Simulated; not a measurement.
Input:
A basis named .json is the Basis Set Exchange file of that set.

Input:
```yaml
crystal:
  periodic: [false, false, false]
  atoms:
    - {symbol: W, position_ang: [-0.00000000, -0.00000000, -0.02254460]}
    - {symbol: H, position_ang: [0.00000000, 0.00000000, 1.66830005]}
basis:
  gaussian:
    orbitals: def2-QZVPP.json
hamiltonian:
  xc: {name: PBE0}
magnetization: {spin_polarized: true, initial_magnetization: 3}
```

Problem. Predict the final energy.

Solution. -67.50593 Eh (PBE0/def2-QZVPP). The basis has 111 functions.

The spin state was set by rule; other spins were not relaxed.

The determinant is spin-contaminated: <S^2> is 4.51 against 3.75 for a pure state.
